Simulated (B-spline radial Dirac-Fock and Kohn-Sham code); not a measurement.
# Cm³⁷⁺: scattering cross sections and density moments

System: the Cm³⁷⁺ ion in the configuration [Kr] 4d10 4f13.

These are calculated numbers from a radial B-spline solver; the model is relativistic Hartree-Fock (Dirac-Fock) wave functions, averaged over the configuration.

| Quantity | Value |
| --- | --- |
| Sum of ⟨r⟩ | 12.60 bohr |
| Sum of ⟨r²⟩ | 3.917 bohr² |
| Sum of ⟨1/r⟩ | 803.23 per bohr |
| Langevin diamagnetic susceptibility | -3.10 × 10⁻⁶ cm³/mol |
| Lamb shielding (α²/3)Σ⟨1/r⟩ | 14260 ppm |

Coherent scattering is the Thomson cross section weighted by f₀², without anomalous dispersion; incoherent scattering is Klein-Nishina weighted by S. The Lamb formula is the non-relativistic shielding expression. Electron correlation is left out. A dash stands where the photon energy is too low for the impulse approximation behind that column.

```
hν (keV)  coherent (b)  incoherent (b)  incoherent per electron (b)
       2          2287               –                            –
       5          2143               –                            –
  8.0478          1912               –                            –
 17.4793          1142           7.363                        0.125
      20         989.7           8.565                        0.145
      50         305.2           17.49                        0.296
     100         102.9           21.24                        0.360
    1000         1.583           12.21                        0.207
```

Incoherent scattering overtakes coherent scattering between 100 and 1000 keV.
